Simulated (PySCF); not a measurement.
PySCF input for ClFH2Se2Si, SMILES [Si]([SeH])(F)(Cl)[SeH], r2SCAN/def2-TZVP. The structure is a stationary point at ωB97X-D3(BJ)/def2-SVP. Other conformers were not sampled.

```python
import numpy as np
from pyscf import gto, scf, dft, lo
from pyscf.data import radii
from pyscf.prop.polarizability import rks as pol

mol = gto.M(
    atom='''
    F    -1.10073370   -0.77050596   -1.56852934
    Si   -0.47635682   -0.15347491   -0.20911811
    Cl   -2.01507855    0.09984624    1.11406827
    Se    0.47729637    1.76297473   -0.87627603
    Se    0.92924733   -1.56270370    0.81417034
    H     1.06494614    1.97887642    0.44992905
    H     1.94450170   -1.40227545   -0.23307845
    ''',
    basis='def2-TZVP',
    charge=0,
    spin=0,
    max_memory=1600,
    verbose=4,
)
mf = dft.RKS(mol, xc='r2scan').density_fit(auxbasis='def2-universal-jkfit')
mf.grids.level = 4
mf.conv_tol = 1e-10
mf.max_cycle = 100
mf.kernel()
mf.analyze()

# [left out here: the lines that compute and print the populations, bond orders and multipoles]
```

Log of the run:

```
PySCF version 2.14.0

[INPUT] verbose = 4
[INPUT] num. atoms = 7
[INPUT] num. electrons = 110
[INPUT] charge = 0
[INPUT] spin (= nelec alpha-beta = 2S) = 0
[INPUT] symmetry False subgroup None
[INPUT] Mole.unit = angstrom
[INPUT] Symbol           X                Y                Z      unit          X                Y                Z       unit  Magmom
[INPUT]  1 F     -1.100733700000  -0.770505960000  -1.568529340000 AA   -2.080085229079  -1.456045241745  -2.964090870945 Bohr   0.0
[INPUT]  2 Si    -0.476356820000  -0.153474910000  -0.209118110000 AA   -0.900183927369  -0.290025546892  -0.395175955587 Bohr   0.0
[INPUT]  3 Cl    -2.015078550000   0.099846240000   1.114068270000 AA   -3.807946578986   0.188682048168   2.105283914368 Bohr   0.0
[INPUT]  4 Se     0.477296370000   1.762974730000  -0.876276030000 AA    0.901959419549   3.331539404229  -1.655921706221 Bohr   0.0
[INPUT]  5 Se     0.929247330000  -1.562703700000   0.814170340000 AA    1.756022955683  -2.953082006844   1.538558961344 Bohr   0.0
[INPUT]  6 H      1.064946140000   1.978876420000   0.449929050000 AA    2.012456542013   3.739534468160   0.850242679986 Bohr   0.0
[INPUT]  7 H      1.944501700000  -1.402275450000  -0.233078450000 AA    3.674575661751  -2.649916551701  -0.440454436038 Bohr   0.0

nuclear repulsion = 843.215036155239
number of shells = 77
number of NR pGTOs = 394
number of NR cGTOs = 213
basis = def2-TZVP
ecp = {}


******** <class 'pyscf.df.df_jk.DFRKS'> ********
method = DFRKS
initial guess = minao
damping factor = 0
level_shift factor = 0
DIIS = <class 'pyscf.scf.diis.CDIIS'>
diis_start_cycle = 1
diis_space = 8
diis_damp = 0
SCF conv_tol = 1e-10
SCF conv_tol_grad = None
SCF max_cycles = 100
direct_scf = False
XC library pyscf.dft.libxc version 7.1.2
    S. Lehtola, C. Steigemann, M. J. T. Oliveira, and M. A. L. Marques,  SoftwareX 7, 1–5 (2018)
XC functionals = r2scan
[...]
MO #161 energy= 2.1784394874266    occ= 0
MO #162 energy= 2.20073747801373   occ= 0
MO #163 energy= 2.27141359709133   occ= 0
MO #164 energy= 2.27554324113593   occ= 0
MO #165 energy= 2.31340129490401   occ= 0
MO #166 energy= 2.37411776122079   occ= 0
MO #167 energy= 2.41030237663196   occ= 0
MO #168 energy= 2.44809992129856   occ= 0
MO #169 energy= 2.49640385607217   occ= 0
MO #170 energy= 2.543919795645     occ= 0
MO #171 energy= 2.58153450925102   occ= 0
MO #172 energy= 2.6113634448926    occ= 0
MO #173 energy= 2.62429666424332   occ= 0
MO #174 energy= 2.84513718547268   occ= 0
MO #175 energy= 2.894100184509     occ= 0
MO #176 energy= 2.95235120643421   occ= 0
MO #177 energy= 3.33843907055448   occ= 0
MO #178 energy= 3.35800015132606   occ= 0
MO #179 energy= 3.50344927303537   occ= 0
MO #180 energy= 3.51441903994253   occ= 0
MO #181 energy= 3.57194241639757   occ= 0
MO #182 energy= 3.58809450210431   occ= 0
MO #183 energy= 3.61200751174006   occ= 0
MO #184 energy= 3.62328853966734   occ= 0
MO #185 energy= 3.64646709611168   occ= 0
MO #186 energy= 3.68428917818683   occ= 0
MO #187 energy= 3.71795004075796   occ= 0
MO #188 energy= 3.86995051230834   occ= 0
MO #189 energy= 3.90504976424871   occ= 0
MO #190 energy= 4.06680969910254   occ= 0
MO #191 energy= 6.22804568041132   occ= 0
MO #192 energy= 6.25366090191017   occ= 0
MO #193 energy= 6.28364978348201   occ= 0
MO #194 energy= 6.60993472361062   occ= 0
MO #195 energy= 6.65210816438057   occ= 0
MO #196 energy= 6.95111952359989   occ= 0
MO #197 energy= 6.95286637003321   occ= 0
MO #198 energy= 6.9693226291468    occ= 0
MO #199 energy= 6.97355289876691   occ= 0
MO #200 energy= 7.01608816425818   occ= 0
MO #201 energy= 7.02278769651348   occ= 0
MO #202 energy= 7.25319984345256   occ= 0
MO #203 energy= 8.38393668607504   occ= 0
MO #204 energy= 8.39165134317475   occ= 0
MO #205 energy= 8.64466446501535   occ= 0
MO #206 energy= 8.65239364501669   occ= 0
MO #207 energy= 8.79137605725276   occ= 0
MO #208 energy= 10.6999006103485   occ= 0
MO #209 energy= 10.7815687432382   occ= 0
MO #210 energy= 10.7956331601619   occ= 0
MO #211 energy= 11.3582700927606   occ= 0
MO #212 energy= 25.013173953045    occ= 0
MO #213 energy= 56.976953142763    occ= 0
 ** Mulliken pop on meta-lowdin orthogonal AOs  **
 ** Mulliken pop  **
pop of  0 F 1s            1.99996
pop of  0 F 2s            1.85421
pop of  0 F 3s            0.00281
pop of  0 F 4s            0.00048
pop of  0 F 5s            0.00006
pop of  0 F 2px           1.89697
pop of  0 F 2py           1.90142
pop of  0 F 2pz           1.81619
pop of  0 F 3px           0.00244
pop of  0 F 3py           0.00280
pop of  0 F 3pz           0.00103
pop of  0 F 4px           0.00051
pop of  0 F 4py           0.00048
pop of  0 F 4pz           0.00129
pop of  0 F 3dxy          0.00078
pop of  0 F 3dyz          0.00235
pop of  0 F 3dz^2         0.00270
pop of  0 F 3dxz          0.00237
pop of  0 F 3dx2-y2       0.00066
pop of  0 F 4dxy          0.00015
pop of  0 F 4dyz          0.00043
pop of  0 F 4dz^2         0.00049
pop of  0 F 4dxz          0.00044
pop of  0 F 4dx2-y2       0.00012
pop of  0 F 4f-3          0.00001
pop of  0 F 4f-2          0.00005
pop of  0 F 4f-1          0.00007
pop of  0 F 4f+0          0.00005
pop of  0 F 4f+1          0.00007
pop of  0 F 4f+2          0.00003
pop of  0 F 4f+3          0.00001
pop of  1 Si 1s           1.99998
pop of  1 Si 2s           1.99977
pop of  1 Si 3s           0.95175
pop of  1 Si 4s           0.00859
pop of  1 Si 5s           0.00029
pop of  1 Si 2px          1.99991
pop of  1 Si 2py          1.99991
pop of  1 Si 2pz          1.99991
pop of  1 Si 3px          0.64995
pop of  1 Si 3py          0.70142
pop of  1 Si 3pz          0.55038
pop of  1 Si 4px          0.01228
pop of  1 Si 4py          0.01346
pop of  1 Si 4pz          0.01385
pop of  1 Si 5px          0.00090
pop of  1 Si 5py          0.00079
pop of  1 Si 5pz          0.00209
pop of  1 Si 6px          0.00004
pop of  1 Si 6py          0.00003
pop of  1 Si 6pz          0.00010
pop of  1 Si 3dxy         0.01704
pop of  1 Si 3dyz         0.01418
pop of  1 Si 3dz^2        0.01725
pop of  1 Si 3dxz         0.01678
pop of  1 Si 3dx2-y2      0.01791
pop of  1 Si 4dxy         0.00246
pop of  1 Si 4dyz         0.00346
pop of  1 Si 4dz^2        0.00312
pop of  1 Si 4dxz         0.00511
pop of  1 Si 4dx2-y2      0.00214
pop of  1 Si 4f-3         0.00070
pop of  1 Si 4f-2         0.00226
pop of  1 Si 4f-1         0.00067
pop of  1 Si 4f+0         0.00117
pop of  1 Si 4f+1         0.00145
pop of  1 Si 4f+2         0.00140
pop of  1 Si 4f+3         0.00103
pop of  2 Cl 1s           1.99999
pop of  2 Cl 2s           1.99978
pop of  2 Cl 3s           1.85914
pop of  2 Cl 4s           0.00179
pop of  2 Cl 5s           0.00018
pop of  2 Cl 2px          1.99993
pop of  2 Cl 2py          1.99994
pop of  2 Cl 2pz          1.99993
pop of  2 Cl 3px          1.70361
pop of  2 Cl 3py          1.91101
pop of  2 Cl 3pz          1.76203
pop of  2 Cl 4px          0.00228
pop of  2 Cl 4py          0.00224
pop of  2 Cl 4pz          0.00224
pop of  2 Cl 5px          0.00051
pop of  2 Cl 5py          0.00020
pop of  2 Cl 5pz          0.00047
pop of  2 Cl 6px          0.00016
pop of  2 Cl 6py          0.00017
pop of  2 Cl 6pz          0.00020
pop of  2 Cl 3dxy         0.00311
pop of  2 Cl 3dyz         0.00209
pop of  2 Cl 3dz^2        0.00336
pop of  2 Cl 3dxz         0.00978
pop of  2 Cl 3dx2-y2      0.00452
pop of  2 Cl 4dxy         0.00036
pop of  2 Cl 4dyz         0.00028
pop of  2 Cl 4dz^2        0.00044
pop of  2 Cl 4dxz         0.00048
pop of  2 Cl 4dx2-y2      0.00036
pop of  2 Cl 4f-3         0.00017
pop of  2 Cl 4f-2         0.00029
pop of  2 Cl 4f-1         0.00006
pop of  2 Cl 4f+0         0.00023
pop of  2 Cl 4f+1         0.00052
pop of  2 Cl 4f+2         0.00057
pop of  2 Cl 4f+3         0.00019
pop of  3 Se 1s           1.99997
pop of  3 Se 2s           1.99962
pop of  3 Se 3s           1.99884
pop of  3 Se 4s           1.75375
pop of  3 Se 5s           0.00214
pop of  3 Se 6s           0.00155
pop of  3 Se 2px          1.99998
pop of  3 Se 2py          1.99998
pop of  3 Se 2pz          1.99998
pop of  3 Se 3px          1.99984
pop of  3 Se 3py          1.99982
pop of  3 Se 3pz          1.99982
pop of  3 Se 4px          1.63150
pop of  3 Se 4py          1.44901
pop of  3 Se 4pz          1.31709
pop of  3 Se 5px          0.00556
pop of  3 Se 5py          0.00627
pop of  3 Se 5pz          0.00721
pop of  3 Se 6px          0.00041
pop of  3 Se 6py          0.00060
pop of  3 Se 6pz          0.00038
pop of  3 Se 3dxy         1.99977
pop of  3 Se 3dyz         1.99975
pop of  3 Se 3dz^2        1.99973
pop of  3 Se 3dxz         1.99975
pop of  3 Se 3dx2-y2      1.99978
pop of  3 Se 4dxy         0.00539
pop of  3 Se 4dyz         0.00587
pop of  3 Se 4dz^2        0.00762
pop of  3 Se 4dxz         0.00502
pop of  3 Se 4dx2-y2      0.00401
pop of  3 Se 5dxy         0.00045
pop of  3 Se 5dyz         0.00087
pop of  3 Se 5dz^2        0.00033
pop of  3 Se 5dxz         0.00055
pop of  3 Se 5dx2-y2      0.00059
pop of  3 Se 6dxy         0.00011
pop of  3 Se 6dyz         0.00006
pop of  3 Se 6dz^2        0.00004
pop of  3 Se 6dxz         0.00004
pop of  3 Se 6dx2-y2      0.00007
pop of  3 Se 4f-3         0.00062
pop of  3 Se 4f-2         0.00057
pop of  3 Se 4f-1         0.00017
pop of  3 Se 4f+0         0.00017
pop of  3 Se 4f+1         0.00049
pop of  3 Se 4f+2         0.00023
pop of  3 Se 4f+3         0.00083
pop of  4 Se 1s           1.99997
pop of  4 Se 2s           1.99962
pop of  4 Se 3s           1.99884
pop of  4 Se 4s           1.75445
pop of  4 Se 5s           0.00219
pop of  4 Se 6s           0.00156
pop of  4 Se 2px          1.99998
pop of  4 Se 2py          1.99998
pop of  4 Se 2pz          1.99998
pop of  4 Se 3px          1.99981
pop of  4 Se 3py          1.99984
pop of  4 Se 3pz          1.99983
pop of  4 Se 4px          1.23668
pop of  4 Se 4py          1.67342
pop of  4 Se 4pz          1.48244
pop of  4 Se 5px          0.01127
pop of  4 Se 5py          0.00274
pop of  4 Se 5pz          0.00443
pop of  4 Se 6px          0.00052
pop of  4 Se 6py          0.00048
pop of  4 Se 6pz          0.00047
pop of  4 Se 3dxy         1.99976
pop of  4 Se 3dyz         1.99978
pop of  4 Se 3dz^2        1.99977
pop of  4 Se 3dxz         1.99970
pop of  4 Se 3dx2-y2      1.99976
pop of  4 Se 4dxy         0.00480
pop of  4 Se 4dyz         0.00728
pop of  4 Se 4dz^2        0.00520
pop of  4 Se 4dxz         0.00751
pop of  4 Se 4dx2-y2      0.00320
pop of  4 Se 5dxy         0.00024
pop of  4 Se 5dyz         0.00063
pop of  4 Se 5dz^2        0.00055
pop of  4 Se 5dxz         0.00057
pop of  4 Se 5dx2-y2      0.00080
pop of  4 Se 6dxy         0.00009
pop of  4 Se 6dyz         0.00009
pop of  4 Se 6dz^2        0.00004
pop of  4 Se 6dxz         0.00008
pop of  4 Se 6dx2-y2      0.00004
pop of  4 Se 4f-3         0.00048
pop of  4 Se 4f-2         0.00070
pop of  4 Se 4f-1         0.00031
pop of  4 Se 4f+0         0.00032
pop of  4 Se 4f+1         0.00029
pop of  4 Se 4f+2         0.00040
pop of  4 Se 4f+3         0.00065
pop of  5 H 1s            0.89258
pop of  5 H 2s            0.00761
pop of  5 H 3s            0.00091
pop of  5 H 2px           0.00132
pop of  5 H 2py           0.00062
pop of  5 H 2pz           0.00314
pop of  6 H 1s            0.89499
pop of  6 H 2s            0.00755
pop of  6 H 3s            0.00091
pop of  6 H 2px           0.00206
pop of  6 H 2py           0.00075
pop of  6 H 2pz           0.00222
 [note: PySCF takes these on meta-Lowdin orbitals]
 ** Mulliken atomic charges  **
charge of    0F =     -0.49143
charge of    1Si =      0.98644
charge of    2Cl =     -0.27261
charge of    3Se =     -0.20620
charge of    4Se =     -0.20155
charge of    5H =      0.09382
charge of    6H =      0.09153
Dipole moment(X, Y, Z, Debye):  1.69883,  0.51310,  0.54862
Mulliken charges [-0.2961  0.6292 -0.2054 -0.2099 -0.2033  0.1438  0.1418] spin [0. 0. 0. 0. 0. 0. 0.]
lowdin charges [ 0.011  -0.7126  0.274   0.149   0.1502  0.0655  0.0629] spin [0. 0. 0. 0. 0. 0. 0.]
meta_lowdin charges [-0.4914  0.9864 -0.2726 -0.2062 -0.2016  0.0938  0.0915] spin [0. 0. 0. 0. 0. 0. 0.]
IAO charges [-0.526   1.0824 -0.2977 -0.2142 -0.2094  0.0837  0.0813] spin [0. 0. 0. 0. 0. 0. 0.]
bond order F1-Si2: Mayer 1.109, Wiberg (Lowdin) 1.700
bond order Si2-Cl3: Mayer 1.179, Wiberg (Lowdin) 1.852
bond order Si2-Se4: Mayer 1.182, Wiberg (Lowdin) 1.632
bond order Si2-Se5: Mayer 1.196, Wiberg (Lowdin) 1.648
bond order Se4-Se5: Mayer 0.052, Wiberg (Lowdin) 0.119
bond order Se4-H6: Mayer 0.940, Wiberg (Lowdin) 1.000
bond order Se5-H7: Mayer 0.939, Wiberg (Lowdin) 0.998
dipole / D [1.6988 0.5131 0.5486] traceless quadrupole (Buckingham) / D A [[ 1.635  -0.6035 -1.3993]
 [-0.6035  0.1049  0.5235]
 [-1.3993  0.5235 -1.7399]]
ESP charges [-0.0937  0.0628 -0.0248 -0.0856 -0.1113  0.1142  0.1384]
Isotropic polarizability 86.3161826333
Polarizability anisotropy 15.0013978788
```

The run converged.
